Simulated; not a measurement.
Calculated with an electronic-structure code (gas phase, PBE0-D4/def2-TZVP geometries, no zero-point term in ΔE). CBS: MP2 limit from def2 TZ/QZ plus the TZ coupled-cluster correction, frozen cores. def2 core potentials past Kr. For Cd, Hf outer-core shells are correlated without core-valence functions, which leaves a few kJ/mol of doubt a bond. One conformer a species, not always the lowest.

Reaction (redistribution): `C[N](C)[Cd][OH]` + `C[N](C)[Hf]([OH])([Cl])[N](C)C` → `[OH][Cd][Cl]` + `C[N](C)[Hf]([OH])([N](C)C)[N](C)C`

```
                            species  CCSD(T)/CBS(def2) energy (Eh)
                  `C[N](C)[Cd][OH]`                     -377.88468
   `C[N](C)[Hf]([OH])([Cl])[N](C)C`                     -852.49456
                     `[OH][Cd][Cl]`                     -703.31715
`C[N](C)[Hf]([OH])([N](C)C)[N](C)C`                     -527.07183
```

Problem. Work out ΔE.

Solution. ΔE = (-703.31715) + (-527.07183) − (-377.88468) − (-852.49456) = -0.00974 Eh = -6.1 kcal/mol.

Largest T1 diagnostic among the species: 0.015.

From PBE to PBE0 (25 % exact exchange), in def2-TZVPP and without D4, ΔE moves by −1.7 kcal/mol. Leaving LDA and LC-ωPBE aside and taking each functional with its dispersion term where it has one, the values, not all of them listed here, spread over 3.6 kcal/mol, from BHLYP-D4 to revPBE-D4.

Wall times of runs on species here (4 to 30 atoms): revPBE-D4/def2-TZVPP single point (4 runs), 1.6 to 2.7 s each on 2 to 11 threads, plus one NVIDIA H100 GPU for 2 of the runs; PBE0-D4/def2-TZVP vibrational analysis (2 runs), 23 s to 2.7 min each on 2 to 4 threads. They ran on AMD EPYC 7R13 or Arm Neoverse V2 (where recorded). Some hosts and some GPUs were shared with other jobs. The program was a development build.
